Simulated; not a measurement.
AlEt2(iBu) (C₈H₁₉Al). Charge 0, multiplicity 1. Geometry PBE-D4/def2-SVP.

```xyz
28

Al   -0.3366    0.0601   -0.4126
C    -1.6805    1.1631    0.5476
C    -2.1347    2.4713   -0.1186
H    -1.2299    1.3826    1.5465
H    -2.5561    0.5196    0.7954
H    -2.8143    3.0715    0.5248
H    -1.2752    3.1260   -0.3763
H    -2.6796    2.2830   -1.0677
C     0.6569    0.8604   -1.9371
C    -0.1934    1.1185   -3.1976
H     1.5286    0.2170   -2.1911
H     1.0950    1.8249   -1.5878
H     0.3901    1.5922   -4.0172
H    -0.6169    0.1798   -3.6154
H    -1.0519    1.7916   -2.9893
C     0.0039   -1.8287    0.1346
C     0.9811   -1.9875    1.3237
C     0.3614   -1.4969    2.6385
C     2.3114   -1.2735    1.0478
H     0.4165   -2.3612   -0.7527
H    -0.9581   -2.3359    0.3743
H     1.2110   -3.0714    1.4554
H     0.1375   -0.4077    2.5978
H     1.0436   -1.6611    3.4983
H    -0.5929   -2.0184    2.8572
H     2.1621   -0.1713    0.9518
H     2.7764   -1.6218    0.1029
H     3.0445   -1.4263    1.8668
```

Q: Estimate the orbital energies around the gap (eV) with HF/STO-3G, PBE-D4/def2-SVP, PBE-D4/def2-TZVP, r2SCANh-D4/def2-TZVP, PBE0-D4/def2-SVP.

A: 
```json
{"orbital": "HOMO−5", "HF/STO-3G": "-11.63", "PBE-D4/def2-SVP": "-7.80", "PBE-D4/def2-TZVP": "-7.90", "r2SCANh-D4/def2-TZVP": "-8.72", "PBE0-D4/def2-SVP": "-9.25"}
{"orbital": "HOMO−4", "HF/STO-3G": "-11.35", "PBE-D4/def2-SVP": "-7.74", "PBE-D4/def2-TZVP": "-7.81", "r2SCANh-D4/def2-TZVP": "-8.61", "PBE0-D4/def2-SVP": "-9.16"}
{"orbital": "HOMO−3", "HF/STO-3G": "-11.23", "PBE-D4/def2-SVP": "-7.73", "PBE-D4/def2-TZVP": "-7.79", "r2SCANh-D4/def2-TZVP": "-8.58", "PBE0-D4/def2-SVP": "-9.14"}
{"orbital": "HOMO−2", "HF/STO-3G": "-11.06", "PBE-D4/def2-SVP": "-7.51", "PBE-D4/def2-TZVP": "-7.59", "r2SCANh-D4/def2-TZVP": "-8.35", "PBE0-D4/def2-SVP": "-8.92"}
{"orbital": "HOMO−1", "HF/STO-3G": "-8.06", "PBE-D4/def2-SVP": "-5.62", "PBE-D4/def2-TZVP": "-5.68", "r2SCANh-D4/def2-TZVP": "-6.37", "PBE0-D4/def2-SVP": "-6.88"}
{"orbital": "HOMO", "HF/STO-3G": "-8.01", "PBE-D4/def2-SVP": "-5.55", "PBE-D4/def2-TZVP": "-5.62", "r2SCANh-D4/def2-TZVP": "-6.31", "PBE0-D4/def2-SVP": "-6.82"}
{"orbital": "LUMO", "HF/STO-3G": "8.74", "PBE-D4/def2-SVP": "-1.31", "PBE-D4/def2-TZVP": "-1.40", "r2SCANh-D4/def2-TZVP": "-0.85", "PBE0-D4/def2-SVP": "-0.53"}
{"orbital": "LUMO+1", "HF/STO-3G": "11.19", "PBE-D4/def2-SVP": "0.04", "PBE-D4/def2-TZVP": "-0.35", "r2SCANh-D4/def2-TZVP": "0.36", "PBE0-D4/def2-SVP": "0.83"}
{"orbital": "LUMO+2", "HF/STO-3G": "16.03", "PBE-D4/def2-SVP": "0.99", "PBE-D4/def2-TZVP": "0.47", "r2SCANh-D4/def2-TZVP": "1.33", "PBE0-D4/def2-SVP": "1.84"}
{"orbital": "LUMO+3", "HF/STO-3G": "16.08", "PBE-D4/def2-SVP": "1.36", "PBE-D4/def2-TZVP": "0.80", "r2SCANh-D4/def2-TZVP": "1.68", "PBE0-D4/def2-SVP": "2.22"}
{"orbital": "LUMO+4", "HF/STO-3G": "16.63", "PBE-D4/def2-SVP": "1.51", "PBE-D4/def2-TZVP": "1.01", "r2SCANh-D4/def2-TZVP": "1.89", "PBE0-D4/def2-SVP": "2.38"}
{"orbital": "LUMO+5", "HF/STO-3G": "17.08", "PBE-D4/def2-SVP": "1.91", "PBE-D4/def2-TZVP": "1.31", "r2SCANh-D4/def2-TZVP": "2.24", "PBE0-D4/def2-SVP": "2.81"}
```

Cost: 5 timed runs behind this (inputs of 28 atoms) took 3.9 to 6 s of wall time each (median 4.1 s), on one NVIDIA H100 GPU, with 2 threads of AMD EPYC 7R13. Among them: r2SCANh-D4/def2-TZVP single point, 3.9 s; PBE-D4/def2-TZVP single point, 3.9 s; PBE-D4/def2-SVP single point, 5.5 s; PBE0-D4/def2-SVP single point, 6 s. Launch command: `dft run in.yaml --threads 2 --pin off --events-out ev --progress --plain --max-ram 32768MiB --backend cuda --devices 0, --max-vram 18GiB`. This isn't a like-for-like benchmark. The hosts and some GPUs were shared, so the times are rough. The program was a development build.
